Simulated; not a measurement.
The numbers below are computed, except where a source is named.
Dynamic dipole polarisability and lines of the rutherfordium ion Rf3+, [Rn] 5f14 7s1. Code: a radial shooting solver on a logarithmic mesh with Libxc functionals. Model: scalar-relativistic Kohn-Sham, LDA (Slater exchange, VWN5 correlation), spin-polarised, spherical densities, finite nucleus; open shells are filled with parallel spins first (spin-orbit coupling, left out, can overturn this in heavy ions); Fermi nuclear charge, rms radius of each element as measured or else 0.836 A^(1/3) + 0.57 fm. Time-dependent linear response with the Hartree and adiabatic LDA kernel, continuum included through the Sternheimer equations, no spin-orbit coupling, so fine structure and intercombination lines are absent. Lines are the poles of the dipole polarisability below minus the highest occupied eigenvalue, found on a grid refined at the orbital gaps; the lowest seven at most are given, and weak or close lines can be missed. The first line takes the name of the lowest orbital gap if no other gap lies below it; otherwise a line is named after a gap within 0.6 % of it, if that gap stands alone.

| photon energy (eV) | alpha (bohr^3) |
|---|---|
| 0 | 14.99 |
| 0.473 | 15.01 |
| 2.365 | 15.77 |
| 4.258 | 18.00 |
| 6.150 | 24.09 |
| 8.042 | 55.58 |
| 9.935 | -42.30 |
| 11.827 | -8.843 |
| 13.719 | -2.127 |
| 15.612 | 1.041 |
| 17.504 | 3.524 |
| 19.396 | 7.486 |
| 21.289 | -8.312 |
| 23.181 | 0.7260 |
| 25.073 | 2.912 |
| 26.966 | 4.179 |

Lines (eV, oscillator strength): 9.008 (137.6 nm, 7s-7p), f = 1.12; 18.401 (67.38 nm, unassigned), f = 0.00492; 20.676 (59.96 nm, unassigned), f = 0.389. Higher lines, where found, are left out when the end of the mesh affects them. Those listed give 73 % of the static polarisability (sum of f/w^2). Orbital energy gaps for comparison: 7s-7p 8.984 eV; 5f-6d 18.671 eV; 5f-6d down 19.277 eV; 7s-8p 19.365 eV; 7s-9p 23.170 eV. At laser wavelengths: 1550 nm 15.07, 1064 nm 15.17, 780 nm 15.32, 532 nm 15.74, 355 nm 16.84, 266 nm 18.82, 193 nm 25.76 bohr^3.

Cost: the calculation behind this took 24 s on one thread (processor not recorded).
